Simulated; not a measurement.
The numbers below are computed, except where a source is named.
The protactinium anion Pa- inside a hard spherical wall (all orbitals vanish at R), configuration held at [Rn] 5f2 6d2 7s2 and not refilled when levels cross. Code: a radial shooting solver on a logarithmic mesh with Libxc functionals. Model: scalar-relativistic Kohn-Sham, LDA (Slater exchange, Perdew-Wang correlation), spin-polarised, spherical densities, point nucleus; open shells are filled with parallel spins first (spin-orbit coupling, left out, can overturn this in heavy ions). Eigenvalues in eV for spin up, with the zero of energy where the potential of the charges vanishes at infinity; a dash marks a level that is unbound or too diffuse for the functional's potential to be trusted. A positive occupied level is held by the wall or, in an anion where self-interaction has pushed it up, behind a barrier. The pressure on the wall is -dE/dV.

R (bohr)  E (hartree)  kinetic (hartree)    e(6p)   e(7s)   e(6d)  e(7p, empty)   e(5f)  e(7d, empty)  pressure (GPa)
12        -27192.2930          31867.207  -17.377   0.027   2.125         2.484   2.629         4.969          0.0501
10        -27192.2811          31867.265  -16.814   0.442   2.610         3.194   3.188         6.827           0.246
8         -27192.2358          31867.465  -15.536   1.511   3.749         4.938   4.470        10.727            1.56
5         -27191.6483          31869.679   -9.472   9.774  10.370        17.729  10.996        32.729            56.8
4         -27190.4589          31874.247   -3.403  22.478  18.463        35.816  17.982        58.513             314
1.5       -27055.9087          32292.383   298.11  667.76  394.72        761.05  216.18        859.46          378000

Run times: 6 timed runs behind this took 0.33 to 0.42 s of wall time each (median 0.36 s), on one thread (processor not recorded).
